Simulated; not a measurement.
Program: an electronic-structure code.

C$_{2}$H$_{3}$ClSSi, SMILES `Cl[SiH2]C1=CS1` at its PBE0-D4/def2-TZVP geometry, where that method's forces vanish. Total charge 0; spin multiplicity 1.

```json
{"atom": "Cl1", "x (Å)": "-1.255", "y (Å)": "0.495", "z (Å)": "2.289"}
{"atom": "Si2", "x (Å)": "-1.001", "y (Å)": "0.724", "z (Å)": "0.269"}
{"atom": "C3", "x (Å)": "0.426", "y (Å)": "-0.275", "z (Å)": "-0.267"}
{"atom": "C4", "x (Å)": "1.432", "y (Å)": "-1.067", "z (Å)": "-0.236"}
{"atom": "S5", "x (Å)": "1.267", "y (Å)": "-0.576", "z (Å)": "-1.945"}
{"atom": "H6", "x (Å)": "-0.732", "y (Å)": "2.147", "z (Å)": "-0.030"}
{"atom": "H7", "x (Å)": "-2.213", "y (Å)": "0.249", "z (Å)": "-0.432"}
{"atom": "H8", "x (Å)": "2.078", "y (Å)": "-1.696", "z (Å)": "0.354"}
```

(1) For each bond, give half the difference of the two atoms' forces along it (eV/Å; positive pushes the atoms apart) under PBE-D4, r2SCAN-D4, B3LYP-D4, ωB97M-V in def2-TZVPP. (Estimate.)

Results:

(1) The calculation gave: 
```json
{"bond": "Cl1–Si2", "length (Å)": "2.048", "PBE-D4": "0.19", "r2SCAN-D4": "0.06", "B3LYP-D4": "0.24", "ωB97M-V": "0.10"}
{"bond": "Si2–C3", "length (Å)": "1.823", "PBE-D4": "-0.54", "r2SCAN-D4": "-0.29", "B3LYP-D4": "-0.05", "ωB97M-V": "0.27"}
{"bond": "Si2–H6", "length (Å)": "1.478", "PBE-D4": "0.10", "r2SCAN-D4": "-0.01", "B3LYP-D4": "-0.11", "ωB97M-V": "-0.18"}
{"bond": "Si2–H7", "length (Å)": "1.478", "PBE-D4": "0.10", "r2SCAN-D4": "-0.01", "B3LYP-D4": "-0.11", "ωB97M-V": "-0.18"}
{"bond": "C3–C4", "length (Å)": "1.281", "PBE-D4": "0.79", "r2SCAN-D4": "0.33", "B3LYP-D4": "0.01", "ωB97M-V": "-0.22"}
{"bond": "C3–S5", "length (Å)": "1.901", "PBE-D4": "0.62", "r2SCAN-D4": "0.41", "B3LYP-D4": "0.42", "ωB97M-V": "0.01"}
{"bond": "C4–S5", "length (Å)": "1.786", "PBE-D4": "0.35", "r2SCAN-D4": "0.18", "B3LYP-D4": "0.40", "ωB97M-V": "0.26"}
{"bond": "C4–H8", "length (Å)": "1.077", "PBE-D4": "-0.18", "r2SCAN-D4": "-0.12", "B3LYP-D4": "-0.12", "ωB97M-V": "-0.09"}
```

B3LYP here is the variant with VWN-RPA as its local correlation; programs differ in this.

Wall times of runs on this molecule (8 atoms): PBE-D4/def2-TZVPP single point, 4 s; PBE0-D4/def2-TZVPP single point, 5.5 s; r2SCAN-D4/def2-TZVPP single point, 8.5 s; B97M-V/def2-TZVPP single point, 14 s; PBE0-D4/def2-TZVP relaxation, 69 s; PBE0-D4/def2-TZVP vibrational analysis, 3.8 min. They ran on 2 threads of Arm Neoverse V1. The hosts were shared, so the times are rough. The program was a development build.
